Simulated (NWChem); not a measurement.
System: C₄H₂O₃; SMILES C1(OC(O1)=O)C#C

```xyz
9

C      0.6127     2.7888     0.0000
C      0.0523     1.7212     0.0000
C     -0.6751     0.4701     0.0000
O     -0.2657    -0.4714    -1.0229
C      0.0924    -1.3207     0.0000
O      0.5432    -2.4159     0.0000
O     -0.2657    -0.4714     1.0229
H      1.1282     3.7234     0.0000
H     -1.7603     0.5998     0.0000
```
Atoms are numbered in this order, from 1.

Results from NWChem. Geometry: optimised at B3LYP/6-31G* (spherical d). GIAO values for the isolated, static molecule; σ is the absolute isotropic shielding, δ = σ(reference) − σ with the isolated reference molecule computed at the same levels (13C: tetramethylsilane, 1H: tetramethylsilane, 17O: water).

```
level                                 δ C1 (ppm)  δ C2 (ppm)  δ C3 (ppm)  δ O4 (ppm)  δ C5 (ppm)  δ O6 (ppm)  δ H8 (ppm)
------------------------------------  ----------  ----------  ----------  ----------  ----------  ----------  ----------
BHandHLYP/pcSseg-1                          92.4        75.4        85.0       255.5       157.9       333.2        3.00
PBE/pcSseg-1                                88.6        77.6        87.6       278.3       152.0       325.1        2.65
LDA (Slater exchange, VWN5)/pcSseg-1         [?]         [?]         [?]         [?]         [?]         [?]        2.65
```

**Question.** What belongs in the gaps?

**Answer.** 
- LDA (Slater exchange, VWN5)/pcSseg-1, δ C1 (ppm): 96.3
- LDA (Slater exchange, VWN5)/pcSseg-1, δ C2 (ppm): 83.4
- LDA (Slater exchange, VWN5)/pcSseg-1, δ C3 (ppm): 90.7
- LDA (Slater exchange, VWN5)/pcSseg-1, δ O4 (ppm): 288.4
- LDA (Slater exchange, VWN5)/pcSseg-1, δ C5 (ppm): 156.0
- LDA (Slater exchange, VWN5)/pcSseg-1, δ O6 (ppm): 339.7
